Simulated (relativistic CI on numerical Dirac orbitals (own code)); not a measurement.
# Line list: Electric-dipole lines, Mt61+

Calculated at this level of theory: Dirac-Coulomb-Breit CI, KLI orbitals optimised for each configuration, model QED, unscaled Slater integrals (own radial code, finite nucleus).

CI space (outside the closed core [Ar] 3d10): 4s²4p⁶4d¹⁰4f², 4s²4p⁶4d⁹4f³, 4s²4p⁵4d¹⁰4f³, 4s²4p⁶4d¹⁰4f5s, 4s²4p⁶4d¹⁰4f5p, 4s²4p⁶4d¹⁰5s², 4s4p⁶4d¹⁰4f³, 4s²4p⁶4d⁹4f²5s, 4s²4p⁶4d¹⁰5s5p, 4s²4p⁶4d¹⁰4f5d, 4s²4p⁶4d⁹4f²5p, 4s²4p⁶4d¹⁰4f5f, 4s²4p⁶4d¹⁰4f5g, 4s²4p⁶4d¹⁰5p5d, 4s²4p⁵4d¹⁰4f²5s, 4s²4p⁶4d¹⁰4f6s, 4s²4p⁶4d¹⁰4f6p, 4s²4p⁶4d¹⁰4f6d, 4s²4p⁶4d¹⁰4f6g, 4s4p⁶4d¹⁰4f5s², 4s²4p⁶4d¹⁰4f7s, 4s²4p⁶4d¹⁰5s5d, 4s²4p⁶4d⁹5s²5d, 4s²4p⁶4d¹⁰5p², 4s²4p⁶4d⁹5s5p², 4s²4p⁶4d¹⁰5d², 4s²4p⁶4d⁹5s5d². Double excitations out of closed p, d and f shells are left out; levels of such configurations are missing from the list, as are those of other unlisted configurations, and high levels can miss mixing partners.

| λ vac (Å) | Lower | Upper | A (s⁻¹) | log gf | S velocity/length |
| --- | --- | --- | --- | --- | --- |
| 21.352 | 4s²4p⁶4d¹⁰4f² ³F2 [2] | 4s²4p⁶4d⁹4f³ ³D°1 [292] | 9.03e+12 | 0.27 | 0.74 |
| 21.588 | 4s²4p⁶4d¹⁰4f² ³H4 [1] | 4s²4p⁶4d⁹4f³ ³G°3 [282] | 1.38e+13 | 0.83 | 0.73 |
| 21.591 | 4s²4p⁶4d¹⁰4f² ¹G4 [5] | 4s²4p⁶4d⁹4f³ ³D°3 [352] | 1.06e+13 | 0.72 | 0.74 |
| 21.667 | 4s²4p⁶4d¹⁰4f² ³H5 [4] | 4s²4p⁶4d⁹4f³ ³G°4 [342] | 1.11e+13 | 0.85 | 0.73 |
| 21.705 | 4s²4p⁶4d¹⁰4f² ¹I6 [7] | 4s²4p⁶4d⁹4f³ ¹H°5 [359] | 1.42e+13 | 1.04 | 0.72 |
| 21.750 | 4s²4p⁶4d¹⁰4f² ³F4 [11] | 4s²4p⁶4d⁹4f³ ³D°3 [391] | 6.43e+12 | 0.50 | 0.74 |
| 21.750 | 4s²4p⁶4d¹⁰4f² ³H6 [10] | 4s²4p⁶4d⁹4f³ ³G°5 [390] | 1.48e+13 | 1.06 | 0.72 |
| 21.838 | 4s²4p⁶4d¹⁰4f² ¹I6 [7] | 4s²4p⁶4d⁹4f³ ¹I°6 [354] | 4.17e+12 | 0.59 | 0.74 |
| 21.846 | 4s²4p⁶4d¹⁰4f² ¹I6 [7] | 4s²4p⁶4d⁹4f³ ¹I°6 [353] | 1.03e+13 | 0.98 | 0.74 |
| 21.854 | 4s²4p⁶4d¹⁰4f² ³H5 [4] | 4s²4p⁶4d⁹4f³ ³H°5 [335] | 1.00e+13 | 0.90 | 0.73 |
| 21.857 | 4s²4p⁶4d¹⁰4f² ³F4 [11] | 4s²4p⁶4d⁹4f³ ³D°3 [389] | 8.38e+12 | 0.62 | 0.72 |
| 21.960 | 4s²4p⁶4d¹⁰4f² ³P1 [9] | 4s²4p⁶4d⁹4f³ ³D°2 [358] | 8.46e+12 | 0.49 | 0.73 |
| 21.981 | 4s²4p⁶4d¹⁰4f² ³H4 [1] | 4s²4p⁶4d⁹4f³ ³H°4 [271] | 3.76e+12 | 0.39 | 0.73 |
| 21.990 | 4s²4p⁶4d¹⁰4f² ³H6 [10] | 4s²4p⁶4d⁹4f³ ³H°6 [385] | 1.19e+13 | 1.05 | 0.73 |
| 22.042 | 4s²4p⁶4d¹⁰4f² ¹D2 [12] | 4s²4p⁶4d⁹4f³ ¹D°2 [392] | 9.72e+12 | 0.55 | 0.72 |
| 22.051 | 4s²4p⁶4d¹⁰4f² ³F4 [11] | 4s²4p⁶4d⁹4f³ ³F°4 [384] | 1.12e+13 | 0.87 | 0.73 |
| 22.053 | 4s²4p⁶4d¹⁰4f² ¹G4 [5] | 4s²4p⁶4d⁹4f³ ³G°4 [330] | 5.78e+12 | 0.58 | 0.73 |
| 22.108 | 4s²4p⁶4d¹⁰4f² ¹D2 [12] | 4s²4p⁶4d⁹4f³ ³D°3 [391] | 7.82e+12 | 0.60 | 0.74 |
| 22.110 | 4s²4p⁶4d¹⁰4f² ³H4 [1] | 4s²4p⁶4d⁹4f³ ³H°4 [265] | 8.84e+12 | 0.77 | 0.73 |
| 22.274 | 4s²4p⁶4d¹⁰4f² ³F4 [11] | 4s²4p⁶4d⁹4f³ ³G°5 [378] | 8.21e+12 | 0.83 | 0.72 |
| 22.382 | 4s²4p⁶4d¹⁰4f² ³H6 [10] | 4s²4p⁶4d⁹4f³ ³I°7 [373] | 7.00e+12 | 0.90 | 0.72 |
| 22.747 | 4s²4p⁶4d¹⁰4f² ³F2 [2] | 4s²4p⁶4d⁹4f³ ³F°2 [253] | 8.52e+12 | 0.52 | 0.71 |
| 22.799 | 4s²4p⁶4d¹⁰4f² ¹G4 [5] | 4s²4p⁶4d⁹4f³ ³G°4 [289] | 3.16e+12 | 0.35 | 0.72 |
| 22.854 | 4s²4p⁶4d¹⁰4f² ³H5 [4] | 4s²4p⁶4d⁹4f³ ³I°6 [285] | 2.74e+12 | 0.45 | 0.72 |
| 23.080 | 4s²4p⁶4d¹⁰4f² ¹I6 [7] | 4s²4p⁶4d⁹4f³ ³I°7 [291] | 2.32e+12 | 0.44 | 0.71 |
| 23.385 | 4s²4p⁶4d¹⁰4f² ³H5 [4] | 4s²4p⁶4d⁹4f³ ³I°6 [279] | 1.80e+12 | 0.28 | 0.70 |
| 23.720 | 4s²4p⁶4d¹⁰4f² ³H4 [1] | 4s²4p⁶4d⁹4f³ ³I°5 [226] | 3.87e+12 | 0.55 | 0.71 |
| 26.732 | 4s²4p⁶4d¹⁰4f² ³H4 [1] | 4s²4p⁶4d⁹4f³ ³I°5 [113] | 3.12e+12 | 0.57 | 0.69 |
| 27.413 | 4s²4p⁶4d¹⁰4f² ³H4 [1] | 4s²4p⁶4d⁹4f³ ³H°4 [94] | 1.80e+12 | 0.26 | 0.68 |
| 27.555 | 4s²4p⁶4d¹⁰4f² ¹I6 [7] | 4s²4p⁶4d⁹4f³ ¹K°7 [192] | 1.58e+12 | 0.43 | 0.68 |

Terms are leading LS components. Brackets give the number of a level in order of energy, since labels repeat. The list gives strong lines, with weight on those to low levels, among the lowest 400 of 2106 levels, so that lines to higher ones, which can be the strongest, are missing. Levels whose partners in the same complex of configurations lie outside the list can be far off, and so can their lines. Rates are taken at the computed energies, electric ones in the length gauge. A velocity-to-length ratio far from 1 marks an uncertain rate.

At this charge energies of transitions that change n are usually good to better than 1 %, and those within a shell (Δn = 0) to a few per cent.

LS names give the leading component of a level, which can be under half, so a name can repeat, a term be missing and a line seem to break the LS rules.

The run behind this took 3.4 s (wall time) on one thread of Intel Xeon Platinum 8488C (Sapphire Rapids). The host was shared with other jobs.
